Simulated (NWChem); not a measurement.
System: GaNH₃Cl₃; SMILES of its parts N.[Cl][Ga]([Cl])[Cl]

```xyz
8

Ga     0.0000     0.0000    -0.0417
Cl     0.1686    -2.1222     0.3455
Cl    -1.9222     0.9150     0.3455
Cl     1.7535     1.2071     0.3455
N      0.0000     0.0000    -2.1117
H      0.7901     0.5440    -2.4637
H     -0.8662     0.4123    -2.4637
H      0.0761    -0.9563    -2.4637
```
Atoms are numbered in this order, from 1.

The geometry was optimised at PBE0/def2-SVP.

### Question
Give the principal values of the shielding tensors (ppm) of Ga1, Cl2, N5 from LDA (Slater exchange, VWN5)/pcSseg-1, GIAO (NWChem), with their diamagnetic and paramagnetic parts as GIAO splits them.

### Answer
```
atom     σ11     σ22     σ33  isotropic  diamagnetic  paramagnetic
----  ------  ------  ------  ---------  -----------  ------------
Ga1   1092.0  1471.4  1471.4     1344.9       2642.1       -1297.2
Cl2    757.7   767.8  1016.3      847.3       1148.2        -300.9
N5     192.4   192.4   232.3      205.7        317.1        -111.4
```
